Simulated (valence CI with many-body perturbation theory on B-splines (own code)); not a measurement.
Results of a calculation; reference values are marked as such.
**Sensitivity of CI+MBPT for Ac LXXXIV**

Method: valence CI with perturbative core correlation (CI+MBPT): four valence electrons over a frozen Dirac-Fock core [He], a basis of 6 s, 6 p, 5 d, 3 f, 1 g functions for each j, with the one-electron correlation potential Σ1, the two-electron term Σ2, the three-electron term Σ3, Breit, model QED; selected CI, second order for the rest, scaled by the run's own slope (own B-spline code, finite nucleus).

No measured spectrum was set against this ion. As an estimate, large intervals hold to a few tenths of a per cent, small ones and those within an open d or f shell to about a per cent.

The reference run has the lowest level (2s^2 2p1/2^2) J=0 and an ionisation energy of 28615.0 eV. Its largest variational space holds 7305 state functions.

Levels are named by their leading jj configuration (3d3/2^4 stands for four electrons in 3d with j = 3/2), which in mixed levels can hold well under half, so a name can repeat and another be missing. Letters in brackets count levels of one name in rising energy.

Reference levels: (2s^2 2p1/2 2p3/2) J=1 27337, (2s^2 2p1/2 2p3/2) J=2 27475, (2s 2p1/2^2 2p3/2) J=2 30694, (2s 2p1/2^2 2p3/2) J=1 31612, (2s^2 2p3/2^2) J=2 55161, (2s^2 2p3/2^2) J=0 55831, (2s 2p1/2 2p3/2^2) J=2 [a] 57761, (2s 2p1/2 2p3/2^2) J=3 58137, (2s 2p1/2 2p3/2^2) J=0 58872, (2s 2p1/2 2p3/2^2) J=1 [a] 59105, (2s 2p1/2 2p3/2^2) J=2 [b] 59152, (2s 2p1/2 2p3/2^2) J=1 [b] 59205 × 10³ cm⁻¹.

(1) Rank these changes by the mean size of the shift of these levels, smallest first.
A. scale of Σ1 1 → 0
B. box radius (bohr) 0.69486 → 0.29
C. scale of Σ2 1 → 1.2; scale of Σ1 1 → 1.1
D. hole-hole ladder in Σ2 on → off

## Answers

(1) B (130 cm⁻¹), D (230 cm⁻¹), C (410 cm⁻¹), A (2900 cm⁻¹).

Timing: 4 timed runs behind this took 5.2 to 6.3 s of wall time each, on one thread of Arm Neoverse V1. The hosts were shared with other jobs.
